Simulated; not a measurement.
The input:
Input:
```yaml
crystal:
  periodic: [false, false, false]
  atoms:
    - {symbol: N, position_ang: [0.00000000, 0.00000000, -1.08705776]}
    - {symbol: O, position_ang: [0.00000000, 0.00000000, 0.49092931]}
basis:
  gaussian:
    orbitals: def2-SVP
hamiltonian:
  xc: hf
total_charge: 1
scf: {lower_state_search: off}
magnetization: {spin_polarized: true}
```

Question: Give the <S^2> at the level HF/def2-SVP.

Answer: 2.026. This is a broken-symmetry unrestricted solution for NO⁺ with a stretched bond and equal numbers of up and down electrons (a pure singlet would have 0). Whether a lower state exists was not checked.

Question: Predict the number of basis functions from HF/def2-SVP.

Answer: 28
